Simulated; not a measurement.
Reactions of BClH₈Si₃, SMILES `B[SiH2][SiH2][SiH2]Cl`.

Computed with an electronic-structure code on PBE0-D4/def2-TZVP structures; ΔE is electronic, products minus reactants. CCSD(T)/CBS is the MP2 limit (def2-TZVPP, def2-QZVPP) plus CCSD(T) − MP2 in def2-TZVPP, frozen cores. This one scheme is used for every species. DFT in def2-TZVPP. Each species was taken in one conformer, which may not be the lowest. Close contacts that the SMILES don't draw, and that count in the energies: Cl···B 2.10 Å in `B[SiH2][SiH2][SiH2]Cl`; F···B 1.84 Å in `B[SiH2][SiH2]CF`.

| reaction | CCSD(T)/CBS(def2) (kJ/mol) |
| --- | --- |
| `B[SiH2][SiH2][SiH2]Cl` + `C=N` → `B[SiH2]N=C` + `[SiH3][SiH2]Cl` | 3 |
| `B[SiH2][SiH2][SiH2]Cl` + H₂O → `B[SiH2]O` + `[SiH3][SiH2]Cl` | -42 |
| `B[SiH2][SiH2][SiH2]Cl` + `O[SiH](O)F` → `O[SiH](F)O[SiH2]Cl` + `B[SiH2][SiH3]` | ? |
| `B[SiH2][SiH2][SiH2]Cl` + `N[Si](F)(F)Cl` → `F[Si](F)(Cl)N[SiH2]Cl` + `B[SiH2][SiH3]` | -44 |
| `B[SiH2][SiH2][SiH2]Cl` + `N[Si](Cl)(Cl)Cl` → `Cl[SiH2]N[Si](Cl)(Cl)Cl` + `B[SiH2][SiH3]` | -45 |
| `B[SiH2][SiH2][SiH2]Cl` + `CN[SiH2]Cl` → `CN([SiH2]Cl)[SiH2]Cl` + `B[SiH2][SiH3]` | ? |
| `B[SiH2][SiH2][SiH2]Cl` + H₂O → `B[SiH2][SiH2]O` + `[SiH3]Cl` | -49 |
| `B[SiH2][SiH2][SiH2]Cl` + `CO[SiH](F)S` → `CO[SiH](F)S[SiH2]Cl` + `B[SiH2][SiH3]` | ? |
| `B[SiH2][SiH2][SiH2]Cl` + fluoromethane → `B[SiH2][SiH2]CF` + `[SiH3]Cl` | 36 |
| `B[SiH2][SiH2][SiH2]Cl` + H₂O → `O[SiH2][SiH2][SiH2]Cl` + BH₃ | -64 |

**Question.** Fill in the missing values. (An estimate is asked.)

**Answer.** The calculation gave: `B[SiH2][SiH2][SiH2]Cl` + `O[SiH](O)F` → `O[SiH](F)O[SiH2]Cl` + `B[SiH2][SiH3]`: -98.8 kJ/mol; `B[SiH2][SiH2][SiH2]Cl` + `CN[SiH2]Cl` → `CN([SiH2]Cl)[SiH2]Cl` + `B[SiH2][SiH3]`: -45.2 kJ/mol; `B[SiH2][SiH2][SiH2]Cl` + `CO[SiH](F)S` → `CO[SiH](F)S[SiH2]Cl` + `B[SiH2][SiH3]`: -47.8 kJ/mol.

Largest T1 diagnostic: 0.014, for `B[SiH2][SiH2]O`.

Wall times of runs on species here (3 to 13 atoms): PBE0-D4/def2-TZVPP single point (23 runs), 0.2 to 8.5 s each on 2 to 4 threads, plus one NVIDIA H100 GPU for 4 of the runs; PBE0-D4/def2-TZVP vibrational analysis (17 runs), 0.8 s to 4.8 min each on 2 to 4 threads, plus one NVIDIA H100 GPU for one of the runs. They ran on various AMD EPYC, Arm Neoverse and Intel Xeon processors (where recorded). Some hosts and some GPUs were shared, so the times are rough. The program was a development build.
